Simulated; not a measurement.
Isoelectronic series with 85 electrons, all held in the configuration [Hg] 6p5, which need not be the ground one along the series. Method: scalar-relativistic Kohn-Sham, LDA (Slater exchange, Perdew-Wang correlation), spin-polarised, spherical densities, finite nucleus; open shells are filled with parallel spins first (spin-orbit coupling, left out, can overturn this in heavy ions); Fermi nuclear charge, rms radius of each element as measured or else 0.836 A^(1/3) + 0.57 fm; computed with a radial shooting solver on a logarithmic mesh with Libxc functionals. Total energies (hartree) and mean radii <r> (bohr):

[
 {"ion": "At", "E (hartree)": "-22848.0044", "6p down": "2.639", "6p up": "2.620"},
 {"ion": "Rn+", "E (hartree)": "-23534.7540", "6p down": "2.349", "6p up": "2.340"},
 {"ion": "Fr2+", "E (hartree)": "-24234.9703", "6p down": "2.148", "6p up": "2.143"},
 {"ion": "Ra3+", "E (hartree)": "-24948.3824", "6p down": "1.994", "6p up": "1.991"},
 {"ion": "Ac4+", "E (hartree)": "-25675.4424", "6p down": "1.870", "6p up": "1.867"},
 {"ion": "Th5+", "E (hartree)": "-26415.4988", "6p down": "1.766", "6p up": "1.764"},
 {"ion": "Pa6+", "E (hartree)": "-27170.0000", "6p down": "1.676", "6p up": "1.675"},
 {"ion": "U7+", "E (hartree)": "-27937.4116", "6p down": "1.599", "6p up": "1.598"},
 {"ion": "Np8+", "E (hartree)": "-28720.0800", "6p down": "1.530", "6p up": "1.529"},
 {"ion": "Pu9+", "E (hartree)": "-29515.7400", "6p down": "1.468", "6p up": "1.467"}
]

Run times: 10 timed runs behind this took 0.27 to 0.31 s of wall time each (median 0.29 s), on one thread (processor not recorded).
